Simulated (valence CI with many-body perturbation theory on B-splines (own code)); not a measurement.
# Energy levels of Mc100+

Calculated by configuration interaction combined with many-body perturbation theory (CI+MBPT): five valence electrons over a frozen Dirac-Fock core [Ne], radial functions for each j: 9 s, 9 p, 8 d, 6 f, 3 g, 1 h, with the one-electron correlation potential Σ1 (screened to all orders), the two-electron term Σ2, the three-electron term Σ3, Breit, model QED; selected single and double excitations, second order for the rest (own B-spline code, finite nucleus).

The last digits are not significant, and no measured levels were compared; by estimate large intervals hold to a few tenths of a per cent, small ones and those within an open d or f shell to about a per cent. Among the levels kept, up to 630 cm⁻¹ of a level comes from second order outside the variational space, and about a tenth of that is noise between levels of different J, which matters for small intervals. The start configuration was taken from a lighter ion of the sequence.

Levels 1 to 45 of 53, with energies above the lowest level, (3s^2 3p1/2^2 3p3/2) J=3/2. "Leading %" is the weight of the configuration and term that name the level; weights of strongly mixed levels are sums over their largest components and can fall short. In the jj column 3d3/2^4 stands for four electrons in 3d with j = 3/2.

| No. | Configuration | Term | J | E (× 10³ cm⁻¹) | Leading % | Second component | g | Leading jj |
| --- | --- | --- | --- | --- | --- | --- | --- | --- |
| 1 | 3s2 3p3 | 2P° | 3/2 | 0.00 | 50 | 28 % 3s2 3p3 2D° | 1.301 | 3s^2 3p1/2^2 3p3/2 (100 %) |
| 2 | 3s2 3p2 3d | 2D | 3/2 | 3310.7 | 44 | 32 % 3s2 3p2 3d 4F | 0.761 | 3s^2 3p1/2^2 3d3/2 (100 %) |
| 3 | 3s2 3p2 3d | 2D | 5/2 | 8455.4 | 37 | 18 % 3s2 3p2 3d 4D | 1.168 | 3s^2 3p1/2^2 3d5/2 (100 %) |
| 4 | 3s2 3p3 | 4S° | 3/2 | 27897 | 55 | 44 % 3s2 3p3 2D° | 1.436 | 3s^2 3p1/2 3p3/2^2 (100 %) |
| 5 | 3s2 3p3 | 2D° | 5/2 | 28026 | 100 |  | 1.160 | 3s^2 3p1/2 3p3/2^2 (100 %) |
| 6 | 3s2 3p3 | 2P° | 1/2 | 28263 | 100 |  | 0.608 | 3s^2 3p1/2 3p3/2^2 (100 %) |
| 7 | 3s 3p4 | 4P | 5/2 | 30665 | 63 | 30 % 3s 3p4 2D | 1.410 | 3s 3p1/2^2 3p3/2^2 (94 %) |
| 8 | 3s 3p4 | 2P | 3/2 | 30983 | 26 | 18 % 3s2 3p2 3d 4F | 1.100 | 3s^2 3p1/2 3p3/2 3d3/2 (52 %) |
| 9 | 3s 3p4 | 2S | 1/2 | 31084 | 46 | 16 % 3s 3p4 4P | 1.627 | 3s 3p1/2^2 3p3/2^2 (70 %) |
| 10 | 3s2 3p2 3d | 4F | 5/2 | 31114 | 46 | 42 % 3s2 3p2 3d 2F | 0.946 | 3s^2 3p1/2 3p3/2 3d3/2 (98 %) |
| 11 | 3s2 3p2 3d | 4D | 1/2 | 31195 | 68 | 14 % 3s2 3p2 3d 2P | 0.470 | 3s^2 3p1/2 3p3/2 3d3/2 (89 %) |
| 12 | 3s2 3p2 3d | 4D | 3/2 | 31204 | 24 | 24 % 3s2 3p2 3d 4F | 0.904 | 3s^2 3p1/2 3p3/2 3d3/2 (81 %) |
| 13 | 3s2 3p2 3d | 2G | 7/2 | 31260 | 58 | 25 % 3s2 3p2 3d 2F | 0.975 | 3s^2 3p1/2 3p3/2 3d3/2 (100 %) |
| 14 | 3s2 3p2 3d | 2D | 5/2 | 31783 | 37 | 24 % 3s2 3p2 3d 2F | 1.113 | 3s^2 3p1/2 3p3/2 3d3/2 (96 %) |
| 15 | 3s2 3p2 3d | 2P | 1/2 | 31992 | 32 | 26 % 3s2 3p2 3d 4P | 1.653 | 3s^2 3p1/2 3p3/2 3d3/2 (81 %) |
| 16 | 3s2 3p2 3d | 2D | 3/2 | 32047 | 25 | 18 % 3s 3p4 2P | 1.170 | 3s^2 3p1/2 3p3/2 3d3/2 (67 %) |
| 17 | 3s 3p3 3d | 4D° | 5/2 | 33919 | 28 | 15 % 3s 3p3 3d 6D° | 1.202 | 3s 3p1/2^2 3p3/2 3d3/2 (98 %) |
| 18 | 3s 3p3 3d | 4D° | 3/2 | 33939 | 30 | 17 % 3s 3p3 3d 6D° | 1.175 | 3s 3p1/2^2 3p3/2 3d3/2 (97 %) |
| 19 | 3s 3p3 3d | 4P° | 1/2 | 33991 | 47 | 23 % 3s 3p3 3d 6D° | 2.179 | 3s 3p1/2^2 3p3/2 3d3/2 (99 %) |
| 20 | 3s 3p3 3d | 2F° | 7/2 | 34079 | 29 | 21 % 3s 3p3 3d 4F° | 1.173 | 3s 3p1/2^2 3p3/2 3d3/2 (99 %) |
| 21 | 3s 3p3 3d | 2D° | 3/2 | 34298 | 21 | 12 % 3s 3p3 3d 4D° | 1.001 | 3s 3p1/2^2 3p3/2 3d3/2 (82 %) |
| 22 | 3s2 3p 3d2 | 4G° | 5/2 | 34337 | 26 | 14 % 3s 3p3 3d 2F° | 0.805 | 3s^2 3p1/2 3d3/2^2 (52 %) |
| 23 | 3s 3p3 3d | 4D° | 1/2 | 34482 | 37 | 26 % 3s 3p3 3d 2P° | 0.531 | 3s 3p1/2^2 3p3/2 3d3/2 (81 %) |
| 24 | 3s2 3p 3d2 | 4G° | 5/2 | 34721 | 23 | 16 % 3s 3p3 3d 2F° | 0.837 | 3s 3p1/2^2 3p3/2 3d3/2 (54 %) |
| 25 | 3s2 3p 3d2 | 2P° | 1/2 | 35336 | 42 | 29 % 3s2 3p 3d2 4D° | 0.611 | 3s^2 3p1/2 3d3/2^2 (81 %) |
| 26 | 3s2 3p 3d2 | 2D° | 3/2 | 35442 | 35 | 25 % 3s2 3p 3d2 4F° | 0.799 | 3s^2 3p1/2 3d3/2^2 (80 %) |
| 27 | 3s2 3p2 3d | 4D | 7/2 | 36078 | 49 | 36 % 3s2 3p2 3d 4F | 1.282 | 3s^2 3p1/2 3p3/2 3d5/2 (100 %) |
| 28 | 3s2 3p2 3d | 2G | 9/2 | 36227 | 66 | 34 % 3s2 3p2 3d 4F | 1.150 | 3s^2 3p1/2 3p3/2 3d5/2 (100 %) |
| 29 | 3s2 3p2 3d | 2P | 3/2 | 36277 | 49 | 22 % 3s2 3p2 3d 4P | 1.292 | 3s^2 3p1/2 3p3/2 3d5/2 (100 %) |
| 30 | 3s2 3p2 3d | 2F | 5/2 | 36326 | 41 | 25 % 3s2 3p2 3d 2D | 1.072 | 3s^2 3p1/2 3p3/2 3d5/2 (100 %) |
| 31 | 3s2 3p2 3d | 4P | 5/2 | 36520 | 43 | 37 % 3s2 3p2 3d 2D | 1.281 | 3s^2 3p1/2 3p3/2 3d5/2 (99 %) |
| 32 | 3s2 3p2 3d | 2F | 7/2 | 36586 | 70 | 18 % 3s2 3p2 3d 4F | 1.116 | 3s^2 3p1/2 3p3/2 3d5/2 (100 %) |
| 33 | 3s2 3p2 3d | 2D | 3/2 | 36723 | 59 | 23 % 3s2 3p2 3d 2P | 0.916 | 3s^2 3p1/2 3p3/2 3d5/2 (100 %) |
| 34 | 3s2 3p2 3d | 2P | 1/2 | 36744 | 54 | 39 % 3s2 3p2 3d 2S | 1.212 | 3s^2 3p1/2 3p3/2 3d5/2 (99 %) |
| 35 | 3s 3p2 3d2 | 4F | 3/2 | 37323 | 44 | 21 % 3s 3p2 3d2 6G | 0.502 | 3s 3p1/2^2 3d3/2^2 (100 %) |
| 36 | 3s 3p2 3d2 | 4F | 5/2 | 37477 | 21 | 11 % 3s 3p2 3d2 2F | 1.008 | 3s 3p1/2^2 3d3/2^2 (100 %) |
| 37 | 3s 3p2 3d2 | 4P | 1/2 | 37802 | 41 | 18 % 3s 3p2 3d2 2P | 2.024 | 3s 3p1/2^2 3d3/2^2 (100 %) |
| 38 | 3s 3p3 3d | 4F° | 9/2 | 38825 | 52 | 23 % 3s 3p3 3d 6D° | 1.300 | 3s 3p1/2^2 3p3/2 3d5/2 (99 %) |
| 39 | 3s 3p3 3d | 2D° | 5/2 | 39099 | 30 | 21 % 3s 3p3 3d 4D° | 1.328 | 3s 3p1/2^2 3p3/2 3d5/2 (97 %) |
| 40 | 3s 3p3 3d | 4D° | 7/2 | 39200 | 35 | 26 % 3s 3p3 3d 2F° | 1.257 | 3s 3p1/2^2 3p3/2 3d5/2 (96 %) |
| 41 | 3s 3p3 3d | 2D° | 3/2 | 39277 | 36 | 16 % 3s 3p3 3d 4D° | 1.090 | 3s 3p1/2^2 3p3/2 3d5/2 (95 %) |
| 42 | 3s 3p3 3d | 2F° | 7/2 | 39373 | 26 | 17 % 3s 3p3 3d 4D° | 1.150 | 3s 3p1/2^2 3p3/2 3d5/2 (82 %) |
| 43 | 3s2 3p 3d2 | 4F° | 5/2 | 39538 | 21 | 14 % 3s2 3p 3d2 4D° | 1.084 | 3s^2 3p1/2 3d3/2 3d5/2 (56 %) |
| 44 | 3s2 3p 3d2 | 4G° | 7/2 | 39578 | 48 | 16 % 3s2 3p 3d2 2G° | 0.998 | 3s^2 3p1/2 3d3/2 3d5/2 (95 %) |
| 45 | 3s 3p3 3d | 2P° | 1/2 | 39587 | 43 | 21 % 3s 3p3 3d 4D° | 0.825 | 3s 3p1/2^2 3p3/2 3d5/2 (91 %) |

The ionisation energy to 3s2 3p2 3P_0 of the next ion comes out as 17139 eV. All 53 levels together are meant to be complete up to 41192 × 10³ cm⁻¹.

The run behind this needed 2.7 min of wall time on one thread of Arm Neoverse V1. The host was shared, so the time is rough.
